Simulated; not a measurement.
A set of 12 reactions (redistribution), with CCSD(T)/CBS values in kJ/mol:

```csv
reaction,ΔE
`[SiH3][SiH2][GaH2]` + `C[SiH2]B[SiH3]` → `[SiH3]B[SiH2][SiH3]` + `C[SiH2][GaH2]`,1.8
`N=C([SiH3])BO` + `OCO[SiH3]` → `OBOCO` + `N=C([SiH3])[SiH3]`,-32.2
`O[SiH](O)[NH][GeH3]` + `[OH][Al]([F])[Br]` → `O[SiH](F)[NH][GeH3]` + `[OH][Al]([OH])[Br]`,-0.1
`C[Se][AlH][OH]` + `[OH][Al]([Cl])[Cl]` → `C[Se][Al]([Cl])[Cl]` + `[OH][AlH][OH]`,-5.5
`C[SiH](F)N[SiH2]F` + `N[Si](N)(F)CF` → `F[SiH2]N[SiH](F)F` + `CC[Si](N)(N)F`,-210.7
`[SiH3][SiH2]Cl` + `O[SiH]([AlH2])CF` → `FC[SiH]([SiH3])Cl` + `O[SiH2][AlH2]`,-6.5
`[SiH3][SiH]1[CH2][AlH]1` + `C[SiH2][Al]1[CH2][SiH2]1` → `C[SiH2][SiH]1[CH2][AlH]1` + `[SiH3][Al]1[CH2][SiH2]1`,-2.4
`C[SiH](N)[AlH2]` + `[SiH3][NH][SbH2]` → `C[SiH]([AlH2])[SbH2]` + `NN[SiH3]`,149.3
`[NH2][Mo](=[O])(=[O])[Cl]` + `[CH3][Ga]([Br])[Br]` → `[CH3][Mo](=[O])(=[O])[Cl]` + `[NH2][Ga]([Br])[Br]`,39.1
`[F][Cd][O][SiH3]` + `C[CH2][In]([OH])[Cl]` → `C[CH2][Cd][F]` + `[OH][In]([Cl])[O][SiH3]`,-17.1
`[OH][AlH][Cl]` + `FB(S)Cl` → `[OH][Al]([F])[Cl]` + `SBCl`,-54.2
`C#[C][Zr]([OH])([F])[O]C` + `[OH][Sn][OH]` → `C#[C][Zr]([OH])([OH])[F]` + `C[O][Sn][OH]`,15.7
```

Computed with an electronic-structure code on PBE0-D4/def2-TZVP structures; ΔE is electronic, products minus reactants. CCSD(T)/CBS adds triple-zeta CCSD(T) − MP2 to the extrapolated MP2 energy (def2 sets, frozen cores). This one scheme is used for every species. Functionals use def2-TZVPP. B3LYP here is the variant with VWN-RPA as its local correlation; programs differ in this. Elements past krypton have def2 core potentials. For Br, Cd, Ga, Ge, In, Mo, Sb, Se, Sn, Zr outer-core shells are correlated without core-valence functions, which leaves a few kJ/mol of doubt a bond. Scalar relativity is left out up to krypton. One conformer a species, not always the lowest.

Question: Give the mean, mean absolute and largest difference (level minus CCSD(T)/CBS, kJ/mol) for: PBE0-D4, ωB97X-V, PBE, PBE0, B3LYP, HF/def2-TZVPP, MP2/def2-TZVPP, SCS-MP2/def2-TZVPP, HF/def2-QZVPP, MP2/def2-QZVPP, SCS-MP2/def2-QZVPP, HF/CBS(def2), MP2/CBS(def2), CCSD/CBS(def2). (An estimate is asked.)

Answer: Computed: 
| level | mean | mean absolute | largest |
| --- | --- | --- | --- |
| PBE0-D4 | -0.1 | 6.2 | -27.6 |
| ωB97X-V | 2.2 | 3.5 | 12.3 |
| PBE | 0.6 | 9.1 | -34.4 |
| PBE0 | 0.6 | 6.5 | -25.7 |
| B3LYP | 2.8 | 3.9 | 14.7 |
| HF/def2-TZVPP | 5.2 | 7.2 | 35.4 |
| MP2/def2-TZVPP | -0.5 | 2.6 | -8.8 |
| SCS-MP2/def2-TZVPP | 1.1 | 2.7 | 15.0 |
| HF/def2-QZVPP | 5.4 | 7.6 | 38.7 |
| MP2/def2-QZVPP | -0.7 | 2.8 | -10.1 |
| SCS-MP2/def2-QZVPP | 0.9 | 2.7 | 15.6 |
| HF/CBS(def2) | 5.4 | 7.6 | 39.2 |
| MP2/CBS(def2) | -1.0 | 2.8 | -9.8 |
| CCSD/CBS(def2) | 0.5 | 1.6 | 6.4 |

The largest T1 diagnostic in the set is 0.025, for `[CH3][Mo](=[O])(=[O])[Cl]` (customary mark 0.02).

CCSD(T)/CBS is a level of theory with its own doubt, and the functionals carry their triple-zeta basis error, so these figures describe this set and don't rank the functionals.

Wall times of runs on species here (5 to 15 atoms): PBE0-D4/def2-TZVPP single point (48 runs), 0.45 to 14 s each on 2 to 4 threads, plus one NVIDIA H100 GPU for 4 of the runs; wB97X-V/def2-TZVPP single point (48 runs), 1.1 to 29 s each on 2 to 4 threads, plus one NVIDIA H100 GPU for 4 of the runs; MP2/def2-QZVPP single point (42 runs), 4.8 to 75 s each on 2 to 4 threads, plus one NVIDIA H100 GPU for 6 of the runs; PBE0-D4/def2-TZVP relaxation (48 runs), 2.6 s to 3.7 min each on 2 to 4 threads, plus one NVIDIA H100 GPU for 5 of the runs; CCSD(T)/def2-TZVPP single point (48 runs), 1.7 s to 15 min each on 2 to 4 threads, plus one NVIDIA H100 GPU for 9 of the runs; PBE0-D4/def2-TZVP vibrational analysis (36 runs), 11 s to 5.9 min each on 2 to 4 threads, plus one NVIDIA H100 GPU for 3 of the runs. They ran on various AMD EPYC, Arm Neoverse and Intel Xeon processors (where recorded). Some hosts and some GPUs were shared with other jobs. The program was a development build.
